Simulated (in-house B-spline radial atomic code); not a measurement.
Ionising At⁴⁰⁺ with different functionals

Computed with a B-spline radial code for spherical atoms: scalar-relativistic (spin-free X2C) Hamiltonian, Fermi nucleus of rms radius 5.53912 fm, spin-polarised at highest spin, spherical fractional occupations for the functionals. The ionisation energy is the difference of two self-consistent energies, [Kr] 4d9 → [Kr] 4d8, without Breit or QED terms; ε is the level of the shell that loses the electron (its least bound occupied spin orbital). There is no spin-orbit coupling in this Hamiltonian.

Hybrids are left out here: with spherical fractional occupations of an open shell their exact exchange keeps a self-interaction that integer-occupation calculations don't have.

| method | rung | ΔSCF (eV) | -ε(4d) (eV) |
| --- | --- | --- | --- |
| LDA exchange-only | LDA | 2021.5 | 1990.3 |
| OLYP | GGA | 2027.9 | 1996.9 |
| BLYP | GGA | ? | ? |
| TPSS | meta-GGA | ? | ? |
| r2SCAN | meta-GGA | 2026.1 | 1995.5 |

**Question.** What does BLYP give?

**Answer.** ΔSCF 2024.3 eV, and -ε(4d) = 1993.2 eV.

**Question.** What does TPSS give?

**Answer.** ΔSCF 2024.7 eV, and -ε(4d) = 1993.7 eV.

**Question.** How do they compare with the NIST value?

**Answer.** NIST lists 2007 eV ± 4 (tabulated theory, ground level to ground level). Errors run from +14.5 to +20.9 eV. The correlated functionals all miss on the same side by more than they spread, so the cause is common to them (spin-orbit coupling, Breit-QED terms, multiplet and fine-structure energies, or a listed next ion that isn't the cheapest removal here) and closeness doesn't rank the functionals.

Time and hardware: 5 timed runs behind this took 0.16 to 0.29 s of wall time each (median 0.18 s), on one thread (processor not recorded).
